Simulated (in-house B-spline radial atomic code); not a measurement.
Ionisation energies with and without relativity, with size and susceptibility from the Dirac run. Dirac energy differences include first-order Breit, QED and recoil terms. NIST's values go from ground level to ground level; the uncertainty of those that are theory runs from under 0.1 % in few-electron ions to several per cent in heavy many-electron ones. Computed with a B-spline radial code for spherical atoms: non-relativistic Hartree-Fock and Dirac-Hartree-Fock, averages of the configuration (point nuclei without relativity, finite nuclei with it).

For ions that NIST doesn't list, the configuration is carried over from the isoelectronic series.

```tsv
ion	configuration	configuration after	ionisation non-relativistic (eV)	ionisation Dirac Breit and QED (eV)	tabulated value (eV)	tabulated kind	radius at density 0.001 (bohr)	diamagnetic susceptibility (10⁻⁶ cm³/mol)
Ne2+	[He] 2s2 2p4	[He] 2s2 2p3	65.59	65.57	63.4233	measured	2.344	-3.9337
Hg2+	[Xe] 4f14 5d10	[Xe] 4f14 5d9	35.02	33.74	34.49	measured	3.408	-32.877
Mt2+	[Rn] 5f14 6d5 7s2	[Rn] 5f14 6d5 7s1	-	27.80	-	-	4.037	-50.598
```

Time and hardware: 11 timed runs behind this needed 0.03 to 2.3 s of wall time each (median 0.71 s), on one thread (processor not recorded).
